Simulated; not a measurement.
Results of a calculation; reference values are marked as such.
All-electron atom: Mo I in [Kr] 4d5 5s1.

Level of theory: Dirac Kohn-Sham, PBE, spin-unpolarised, spherical densities, finite nucleus; open shells are shared between the two j in proportion to 2j + 1; Fermi nuclear charge, rms radius 4.4091 fm (a radial shooting solver on a logarithmic mesh with Libxc functionals).

Energy parts (eV):
total: -110182.849
kinetic: 114247.527
electron-nucleus: -266213.368
Hartree: 45148.672
exchange-correlation: -3365.679

Orbitals (lengths in bohr, moments of r in powers of bohr; <r^-3> diverges for s and p1/2; r(max) is where P^2 peaks; r(90%) holds 90 % of the orbital's charge):
orbital  occ.  eigenvalue (eV)  r(90%)  <r^-3>   r(max)      <r>  small-component weight
1s1/2       2        -19812.49  0.0630       -  0.02287  0.03517                2.35e-02
2s1/2       2        -2797.644   0.237       -   0.1297   0.1534                4.81e-03
2p1/2       2        -2573.677   0.214       -   0.1009   0.1308                4.82e-03
2p3/2       4        -2467.116   0.220    2397   0.1048   0.1353                4.66e-03
3s1/2       2        -476.2258   0.634       -   0.3838   0.4287                1.28e-03
3p1/2       2        -390.9961   0.640       -   0.3710   0.4233                1.23e-03
3p3/2       4        -373.4522   0.656   399.9   0.3803   0.4339                1.19e-03
3d3/2       4        -222.8092   0.661   58.33   0.3210   0.4132                1.07e-03
3d5/2       6        -219.4878   0.666   55.61   0.3238   0.4167                1.06e-03
4s1/2       2         -64.3135    1.61       -   0.9895    1.108                2.88e-04
4p1/2       2         -40.1675    1.81       -    1.055    1.217                2.41e-04
4p3/2       4         -37.6854    1.86   56.61    1.080    1.248                2.30e-04
5s1/2       1          -4.0865    5.43       -    2.948    3.596                2.89e-05
4d3/2       2          -3.8773    3.30   3.720    1.375    1.981                1.06e-04
4d5/2       3          -3.6735    3.37   3.489    1.389    2.013                1.03e-04
5p1/2       0          -1.1075    8.27       -    4.023    5.267                1.27e-05
5p3/2       0          -1.0149    8.55   2.088    4.160    5.445                1.18e-05

The highest occupied level is 4d5/2 at -3.673 eV. The density falls to 0.001 e/bohr^3 at r = 4.71 bohr. Summed over all electrons, <r^2> = 57.64 bohr^2, which gives a Langevin (diamagnetic) susceptibility term of -45.7 x 10^-6 cm^3/mol. For comparison, the ionisation energy in NIST's Atomic Spectra Database is 7.092 eV (measured). In exact Kohn-Sham theory the highest level is minus the ionisation energy, but local and semilocal functionals leave it too shallow, through self-interaction and a potential that decays too fast; potentials with the right tail come closer.

Beside tabulated values, note that spin-unpolarised runs miss the spin-polarisation part of the exchange energy of open shells.

The calculation behind this took 0.12 s on one thread (processor not recorded).
